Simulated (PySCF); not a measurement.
Compound: C₃H₃ (charge -1).
InChI=1S/C3H3/c1-3-2/h1H3/q-1

The closed-shell ground state was solved at several levels (PySCF, density fitting, gas phase, non-relativistic). Isolated species at its GFN2-xTB geometry, gas phase. Where the HOMO energy is positive, the finite basis confines the outermost electrons. No diffuse functions stand in pcJ-1 and pcSseg-1, which bears on an anion's orbital energies.

```tsv
level	basis functions	HOMO (eV)	LUMO (eV)	gap (eV)
CAM-B3LYP/def2-SVPD	84	-1.95	5.19	7.14
B3LYP/pcJ-1	111	0.14	5.61	5.47
```

What might PBE0/pcSseg-1 (66 basis functions) give for the same quantities?

HOMO -0.11 eV, LUMO 5.94 eV, gap 6.05 eV.

Over all these levels, which gives the widest orbital gap and which the narrowest?

CAM-B3LYP/def2-SVPD (range-separated hybrid) has the widest, 7.14 eV, and B3LYP/pcJ-1 (global hybrid, 20 % exact exchange) the narrowest, 5.47 eV. Functional and basis both differ between the two, so the spread mixes both effects.

***

Species: C₇H₁₂P (charge +1).
InChI=1S/C7H12P/c1-3-8(2)6-4-5-7-8/h3-5H,1,6-7H2,2H3/q+1

The closed-shell ground state was solved at several levels (PySCF, density fitting, gas phase, non-relativistic). The structure is a single PBE0-D3(BJ)/def2-SVP conformer in the gas phase; no vibrational or solvent corrections.

```
            level  basis functions  HOMO (eV)  LUMO (eV)  gap (eV)
    PBE0/pcSseg-1              203     -11.69      -5.59      6.10
mPW1PW91/pcSseg-1              203     -11.72      -5.60      6.12
```

Question: Estimate the row for PBE0/def2-SVPD, a basis of 260 functions; the other rows only guide the guess.

Answer: HOMO -11.66 eV, LUMO -5.54 eV, gap 6.12 eV.

Wall time of the runs: TDDFT CAM-B3LYP/def2-SVPD (6 atoms), 3.1 s; B3LYP/pcJ-1 indirect spin-spin coupling (6 atoms), 3.7 s; PBE0/pcSseg-1 NMR shielding (2 runs, 6 to 20 atoms), 2 to 40 s each; mPW1PW91/pcSseg-1 NMR shielding (20 atoms), 39 s; TDDFT PBE0/def2-SVPD (20 atoms), 4.5 min. They ran on one thread of Arm Neoverse V1 (where recorded). The times give a sense of scale, and aren't a controlled comparison. Some hosts were shared with other jobs.
